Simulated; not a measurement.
Other settings, tried on AlMe2(k2-BH4) (C₂H₁₀AlB).

```yaml
crystal:
  periodic: [false, false, false]
  atoms:
    - {symbol: Al, position_ang: [0.124649, -0.104052, 0.088185]}
    - {symbol: B, position_ang: [-1.359857, 1.132293, -0.963746]}
    - {symbol: C, position_ang: [-0.292671, -0.581072, 1.933182]}
    - {symbol: C, position_ang: [1.715137, -0.603536, -0.925030]}
    - {symbol: H, position_ang: [-0.350756, -1.676794, 2.057875]}
    - {symbol: H, position_ang: [-1.251596, -0.154804, 2.269293]}
    - {symbol: H, position_ang: [0.492817, -0.228276, 2.624486]}
    - {symbol: H, position_ang: [1.692505, -0.217840, -1.957095]}
    - {symbol: H, position_ang: [1.826882, -1.700929, -0.978370]}
    - {symbol: H, position_ang: [2.631205, -0.218305, -0.443087]}
    - {symbol: H, position_ang: [-2.367246, 1.479443, -0.395701]}
    - {symbol: H, position_ang: [-1.167844, 1.463822, -2.108832]}
    - {symbol: H, position_ang: [-1.327093, -0.151526, -0.929195]}
    - {symbol: H, position_ang: [-0.366112, 1.561577, -0.271965]}
basis:
  gaussian: {orbitals: def2-SVP}
hamiltonian: {xc: {name: HF}}
correlation: {method: ccsd, electrons: outside_noble_gas}
accuracy: high
scf: {omitted_lower_state_checks: [starts]}
```

```sh
$ dft run in.yaml --threads 2 --pin off --events-out ev --progress --plain --max-ram 4352MiB
```

Output, abridged:

```
Functional definition: HF
2679 factors; integrals over basis functions are off by at most 6.9e-9 eV
mean field evaluation 1: about -9466.7968 eV, gradient 3.2e1 eV
mean field evaluation 2: about -9466.8003 eV, gradient 3.2e1 eV
mean field evaluation 4: about -9469.8170 eV, gradient 2.8e0 eV
mean field evaluation 8: about -9469.8526 eV, gradient 2.3e-2 eV
mean field -9469.85260978 eV, -348.0106645126 hartree, gradient 9.5e-8 eV, S^2 0.000000; 0 other end points of the search recorded, 0 dependent functions left out
8 core orbitals not correlated: weight in the atoms' cores, before any rotation towards them, 1.000 or more for the frozen orbitals, at most 0.000 for the correlated occupied ones
reference -9469.85260978 eV, -348.0106645126 hartree; 12, 12 occupied and 90, 90 virtual orbitals, 2679 factors
second order -13.07093754 eV of doubles, -0.00000000 eV of singles
cycle   1  -14.39436878 eV  change    -1.3e0 eV  update   8.0e-2
cycle   2  -14.83769183 eV  change   -4.4e-1 eV  update   2.4e-2
cycle   3  -14.87797997 eV  change   -4.0e-2 eV  update   6.8e-3
cycle   4  -14.87743127 eV  change    5.5e-4 eV  update   2.0e-3
cycle   5  -14.87693735 eV  change    4.9e-4 eV  update   5.9e-4
cycle   6  -14.87685003 eV  change    8.7e-5 eV  update   1.8e-4
cycle   7  -14.87686564 eV  change   -1.6e-5 eV  update   5.0e-5
cycle   8  -14.87687266 eV  change   -7.0e-6 eV  update   1.7e-5
cycle   9  -14.87686479 eV  change    7.9e-6 eV  update   5.1e-6
cycle  10  -14.87686283 eV  change    2.0e-6 eV  update   1.4e-6
cycle  11  -14.87686324 eV  change   -4.1e-7 eV  update   4.3e-7
cycle  12  -14.87686350 eV  change   -2.6e-7 eV  update   1.3e-7
cycle  13  -14.87686363 eV  change   -1.2e-7 eV  update   5.1e-8
cycle  14  -14.87686364 eV  change   -1.4e-8 eV  update   2.7e-8
cycle  15  -14.87686364 eV  change   6.0e-10 eV  update   1.9e-8
cycle  16  -14.87686437 eV  change   -7.3e-7 eV  update   1.2e-7
cycle  17  -14.87686445 eV  change   -8.4e-8 eV  update   2.8e-8
cycle  18  -14.87686448 eV  change   -2.9e-8 eV  update   8.0e-9
cycle  19  -14.87686448 eV  change   -4.8e-9 eV  update   2.5e-9
cycle  20  -14.87686448 eV  change  -3.3e-10 eV  update  7.3e-10
Total energy: -9484.72947426 eV, -348.5573791985 hartree
Checks for a lower state left out: starts
```

Run time 16 s (2 threads of Arm Neoverse V1 on a shared host), peak host memory 0.97 GiB.

Correlated methods freeze 8 core orbitals.
